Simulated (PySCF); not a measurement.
Geometry (Å), atoms numbered from 1 in this order:
```xyz
17

C    -1.519    0.770    0.155
C    -0.530    0.088   -0.786
O    -0.859   -1.278   -0.989
C    -0.142   -2.037   -0.054
O     0.832   -1.218    0.544
C     0.903   -0.030   -0.226
C     1.400    1.099    0.658
Cl    1.492    2.597   -0.287
H    -1.460    0.336    1.151
H    -2.524    0.618   -0.229
H    -1.318    1.836    0.205
H    -0.549    0.570   -1.767
H    -0.797   -2.427    0.741
H     0.325   -2.881   -0.586
H     1.603   -0.173   -1.066
H     2.402    0.871    1.023
H     0.734    1.271    1.502
```

Geometry: GFN2-xTB; GIAO absolute shieldings from PySCF 2.14, gas phase, non-relativistic, averaged over equivalent atoms.

At LC-wPBE/pcseg-1 (161 basis functions, 40 s wall time on 1 thread of an Arm Neoverse V1, shared host):
```tsv
atoms	σ (ppm)
C4	101.9
C6	118.2
C2	122.7
C7	156.2
C1	184.8
O3	275.6
O5	280.7
Cl8	925.0
H13	26.41
H14	26.48
H12	27.65
H15	27.90
H16	28.22
H17	28.71
H9/H10/H11	30.69
```

Question: What do these become at PBE0/pcseg-1?

Answer: 
```tsv
atoms	σ at PBE0/pcseg-1	change
C4	96.2	-5.7
C6	111.9	-6.3
C2	116.1	-6.6
C7	149.0	-7.2
C1	181.2	-3.6
O3	258.1	-17.5
O5	263.2	-17.5
Cl8	908.4	-16.6
H13	26.19	-0.22
H14	26.30	-0.18
H12	27.50	-0.15
H15	27.79	-0.11
H16	28.03	-0.19
H17	28.55	-0.16
H9/H10/H11	30.66	-0.03
```

The largest change is at O3 (ether oxygen). Cost: 161 basis functions, 19 s wall time on 1 thread of an Arm Neoverse V1, shared host. The order of the carbon signals is the same at both levels.

Carbons that carry Cl, above all several Cl atoms, come out too deshielded, partly because spin–orbit coupling is missing.
